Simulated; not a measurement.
Si(CF3)H3 (CH₃F₃Si), relaxed as a singlet with RKS PBE0-D4/def2-SVP, starting from the GFN2-xTB geometry. Force threshold 0.02 eV/Å.

Another isomer (singlet) lies 6.44 eV lower at PBE0-D4/def2-TZVP; other spin states weren't run for this one.

Start:

| atom | x (Å) | y (Å) | z (Å) |
| --- | --- | --- | --- |
| C1 | -0.274 | -0.121 | -0.865 |
| F2 | 0.378 | 0.679 | -1.733 |
| F3 | -1.587 | 0.137 | -1.034 |
| F4 | -0.082 | -1.382 | -1.302 |
| Si5 | 0.309 | 0.135 | 0.976 |
| H6 | -0.561 | -0.735 | 1.757 |
| H7 | 0.107 | 1.558 | 1.226 |
| H8 | 1.710 | -0.271 | 0.974 |

```json
{"step": "1", "energy (eV)": "-17092.0279", "largest force component (eV/Å)": "1.274", "SCF passes": "22"}
{"step": "2", "energy (eV)": "-17092.0908", "largest force component (eV/Å)": "0.164", "SCF passes": "27"}
{"step": "3", "energy (eV)": "-17092.0940", "largest force component (eV/Å)": "0.035", "SCF passes": "28"}
{"step": "4", "energy (eV)": "-17092.0942", "largest force component (eV/Å)": "0.007", "SCF passes": "22"}
```

Force components are those of the run's own axes.

End:

```xyz
8

C    -0.285   -0.125   -0.898
F     0.387    0.669   -1.744
F    -1.589    0.150   -1.046
F    -0.097   -1.389   -1.305
Si    0.294    0.129    0.928
H    -0.545   -0.743    1.794
H     0.105    1.566    1.266
H     1.730   -0.257    1.005
```

By distances, no bond broke or formed. The bond that changes most is Si5–H6, from 1.46 to 1.49 Å (atoms count from 1).

No frequencies were taken in this run, so the end may be a saddle point.

Hardware: 2 threads of AMD EPYC 9R45 on a shared host. Wall time 4 s.
